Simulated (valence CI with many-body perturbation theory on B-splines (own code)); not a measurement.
## Rn73+: electric-dipole lines

Level of theory: relativistic CI+MBPT: three valence electrons over a frozen Dirac-Fock core [Ne], a basis of 11 s, 11 p, 9 d, 7 f, 5 g, 2 h, 1 i functions for each j, with the one-electron correlation potential Σ1, the two-electron term Σ2, the three-electron term Σ3, Breit, model QED; selected CI, second order for the rest (own B-spline code, finite nucleus).

The last digits are not significant, and no measured levels were compared; by estimate large intervals hold to a few tenths of a per cent, small ones and those within an open d or f shell to about a per cent.

Lines 51 to 100 of 258 in falling wavelength, among levels below 2498.8 eV, chosen from the strongest by gf and those to the six lowest levels. Wavelengths and rates use the calculated energies. Electric multipoles are in the length gauge, E1 and E2 with the static RPA response of the core. Weak lines are less certain than strong ones. Lines between different terms over intervals too small for the method are left out, as are lines whose strength nearly cancels. The highest levels of a list are the least certain.

Levels are named by their leading jj configuration (3d3/2^4 stands for four electrons in 3d with j = 3/2), which in mixed levels can hold well under half, so a name can repeat and another be missing. Letters in brackets count levels of one name in rising energy.

| λ vac (nm) | Upper | Lower | A (s⁻¹) | S (a.u.) |
| --- | --- | --- | --- | --- |
| 3.028 | (3s 3d3/2 3d5/2) J=3/2 [b] | (3s 3p3/2 3d3/2) J=1/2 [b] | 1.75e+11 | 9.59e-03 |
| 3.025 | (3s 3d3/2 3d5/2) J=7/2 [b] | (3s 3p3/2 3d3/2) J=5/2 [b] | 4.46e+11 | 4.88e-02 |
| 3.025 | (3s 3d3/2 3d5/2) J=5/2 [b] | (3s 3p3/2 3d3/2) J=5/2 [b] | 1.48e+11 | 1.21e-02 |
| 2.973 | (3p1/2 3p3/2 3d5/2) J=3/2 [a] | (3p1/2 3p3/2^2) J=3/2 | 2.61e+11 | 1.36e-02 |
| 2.973 | (3s 3p1/2 3d5/2) J=3/2 | (3s 3p1/2 3p3/2) J=1/2 | 4.21e+11 | 2.18e-02 |
| 2.960 | (3s 3p1/2 3d5/2) J=5/2 [a] | (3s 3p1/2 3p3/2) J=5/2 | 1.75e+10 | 1.34e-03 |
| 2.950 | (3s 3d3/2 3d5/2) J=1/2 | (3s 3p3/2 3d3/2) J=1/2 [b] | 4.82e+11 | 1.22e-02 |
| 2.930 | (3s 3d3/2 3d5/2) J=5/2 [b] | (3s 3p3/2 3d3/2) J=3/2 [b] | 3.02e+11 | 2.25e-02 |
| 2.904 | (3s 3p1/2 3d5/2) J=5/2 [b] | (3s 3p1/2 3p3/2) J=3/2 [b] | 3.37e+11 | 2.45e-02 |
| 2.897 | (3s 3p3/2 3d5/2) J=1/2 | (3s 3p3/2^2) J=1/2 | 6.80e+11 | 1.63e-02 |
| 2.884 | (3p1/2 3p3/2 3d5/2) J=5/2 [a] | (3p1/2 3p3/2^2) J=5/2 | 2.78e+11 | 1.97e-02 |
| 2.882 | (3s 3p3/2 3d5/2) J=5/2 [a] | (3s 3p3/2^2) J=5/2 | 4.42e+11 | 3.14e-02 |
| 2.880 | (3p1/2 3p3/2 3d5/2) J=1/2 | (3p1/2 3p3/2^2) J=1/2 | 4.80e+11 | 1.13e-02 |
| 2.875 | (3s 3d3/2 3d5/2) J=3/2 [b] | (3s 3p3/2 3d3/2) J=3/2 [b] | 3.01e+11 | 1.41e-02 |
| 2.874 | (3s 3p1/2 3d5/2) J=3/2 | (3s 3p1/2 3p3/2) J=3/2 [b] | 1.21e+11 | 5.67e-03 |
| 2.873 | (3p1/2^2 3d5/2) J=5/2 | (3p1/2^2 3p3/2) J=3/2 | 2.44e+11 | 1.71e-02 |
| 2.867 | (3s 3d3/2 3d5/2) J=7/2 [a] | (3s 3p3/2 3d3/2) J=5/2 [a] | 5.53e+11 | 5.15e-02 |
| 2.846 | (3s 3p3/2 3d5/2) J=5/2 [b] | (3s 3p3/2^2) J=3/2 | 9.98e+11 | 6.81e-02 |
| 2.845 | (3p1/2 3p3/2 3d5/2) J=3/2 [b] | (3p1/2 3p3/2^2) J=1/2 | 3.29e+11 | 1.50e-02 |
| 2.837 | (3s^2 3d5/2) J=5/2 | (3s^2 3p3/2) J=3/2 | 6.06e+11 | 4.10e-02 |
| 2.834 | (3s 3p1/2 3d5/2) J=7/2 | (3s 3p1/2 3p3/2) J=5/2 | 4.40e+11 | 3.96e-02 |
| 2.832 | (3p1/2 3p3/2 3d5/2) J=5/2 [b] | (3p1/2 3p3/2^2) J=3/2 | 8.74e+11 | 5.88e-02 |
| 2.828 | (3s 3d3/2 3d5/2) J=5/2 [a] | (3s 3p3/2 3d3/2) J=3/2 [a] | 4.84e+11 | 3.24e-02 |
| 2.820 | (3s 3p3/2 3d5/2) J=7/2 [a] | (3s 3p3/2^2) J=5/2 | 6.53e+11 | 5.79e-02 |
| 2.808 | (3s 3p1/2 3d5/2) J=5/2 [a] | (3s 3p1/2 3p3/2) J=3/2 [a] | 5.54e+11 | 3.64e-02 |
| 2.805 | (3s 3p3/2 3d5/2) J=3/2 [b] | (3s 3p3/2^2) J=1/2 | 4.89e+11 | 2.13e-02 |
| 2.800 | (3p1/2 3p3/2 3d5/2) J=7/2 [b] | (3p1/2 3p3/2^2) J=5/2 | 6.97e+11 | 6.04e-02 |
| 2.795 | (3s 3d3/2 3d5/2) J=3/2 [a] | (3s 3p3/2 3d3/2) J=1/2 [a] | 3.82e+11 | 1.64e-02 |
| 2.787 | (3s 3p3/2 3d5/2) J=3/2 [a] | (3s 3p3/2^2) J=5/2 | 1.25e+11 | 5.36e-03 |
| 2.776 | (3s 3d3/2 3d5/2) J=3/2 [a] | (3s 3p3/2 3d3/2) J=3/2 [a] | 1.41e+11 | 5.97e-03 |
| 2.762 | (3p1/2^2 3d5/2) J=5/2 | (3s 3p1/2 3d3/2) J=3/2 [a] | 1.42e+11 | 8.88e-03 |
| 2.758 | (3s 3p1/2 3d5/2) J=5/2 [b] | (3s 3p1/2 3p3/2) J=5/2 | 1.27e+11 | 7.89e-03 |
| 2.748 | (3s 3d3/2 3d5/2) J=9/2 | (3s 3p3/2 3d3/2) J=7/2 | 6.24e+11 | 6.39e-02 |
| 2.731 | (3s 3p1/2 3d5/2) J=3/2 | (3s 3p1/2 3p3/2) J=5/2 | 2.39e+10 | 9.60e-04 |
| 2.700 | (3s 3d3/2 3d5/2) J=5/2 [b] | (3s 3p3/2 3d3/2) J=5/2 [a] | 1.23e+11 | 7.14e-03 |
| 2.698 | (3s 3d3/2 3d5/2) J=7/2 [b] | (3s 3p3/2 3d3/2) J=7/2 | 1.13e+11 | 8.78e-03 |
| 2.670 | (3s 3p3/2 3d5/2) J=7/2 [b] | (3s 3p3/2^2) J=5/2 | 3.76e+11 | 2.82e-02 |
| 2.626 | (3s 3p1/2 3d5/2) J=5/2 [b] | (3s 3p1/2 3p3/2) J=3/2 [a] | 6.21e+09 | 3.33e-04 |
| 2.601 | (3s 3p1/2 3d5/2) J=3/2 | (3s 3p1/2 3p3/2) J=3/2 [a] | 7.08e+10 | 2.46e-03 |
| 2.307 | (3s^2 3p3/2) J=3/2 | (3s 3p1/2^2) J=1/2 | 2.54e+09 | 6.16e-05 |
| 1.789 | (3p1/2^2 3d3/2) J=3/2 | (3s^2 3p3/2) J=3/2 | 5.28e+08 | 5.98e-06 |
| 1.414 | (3p1/2^2 3d5/2) J=5/2 | (3s^2 3p3/2) J=3/2 | 1.47e+08 | 1.23e-06 |
| 1.332 | (3s 3p1/2 3p3/2) J=3/2 [a] | (3s^2 3p1/2) J=1/2 | 5.62e+10 | 2.63e-04 |
| 1.323 | (3s 3p3/2 3d5/2) J=5/2 [a] | (3s^2 3d5/2) J=5/2 | 1.38e+12 | 9.50e-03 |
| 1.322 | (3p1/2 3p3/2 3d5/2) J=7/2 [a] | (3s 3p1/2 3d5/2) J=5/2 [b] | 4.44e+11 | 4.05e-03 |
| 1.314 | (3s 3p3/2^2) J=5/2 | (3s^2 3p3/2) J=3/2 | 2.59e+12 | 1.74e-02 |
| 1.310 | (3s 3p3/2 3d5/2) J=7/2 [a] | (3s^2 3d5/2) J=5/2 | 3.28e+11 | 2.91e-03 |
| 1.309 | (3p1/2 3p3/2 3d5/2) J=3/2 [a] | (3s 3p1/2 3d5/2) J=3/2 | 3.13e+12 | 1.39e-02 |
| 1.309 | (3p1/2 3p3/2^2) J=3/2 | (3s 3p1/2 3p3/2) J=1/2 | 4.35e+12 | 1.93e-02 |
| 1.305 | (3p1/2 3p3/2 3d5/2) J=7/2 [a] | (3s 3p1/2 3d5/2) J=7/2 | 4.91e+11 | 4.31e-03 |

Timing: the run behind this took 94 s of wall time on one thread of Arm Neoverse V1. The host was shared, so the time is rough.
